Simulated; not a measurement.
Results of a calculation; reference values are marked as such.
The francium ion Fr9+, configuration [Xe] 4f14 5d10 (the NIST ground configuration). Code: a radial shooting solver on a logarithmic mesh with Libxc functionals. Model: Dirac Kohn-Sham, PBE, spin-unpolarised, spherical densities, finite nucleus; Fermi nuclear charge, rms radius 5.6951 fm.

X-ray form factor f0, the Fourier transform of the density (f0(0) = 78):

sin(theta)/lambda (1/angstrom)  f0 (electrons)
0.05                                    77.572
0.1                                     76.321
0.15                                    74.338
0.2                                     71.760
0.25                                    68.752
0.3                                     65.483
0.4                                     58.765
0.5                                     52.522
0.6                                     47.162
0.8                                     38.975
1                                       32.923
1.25                                    26.871
1.5                                     22.136
2                                       16.379

The calculation behind this needed 2.8 s of wall time on one thread (processor not recorded).
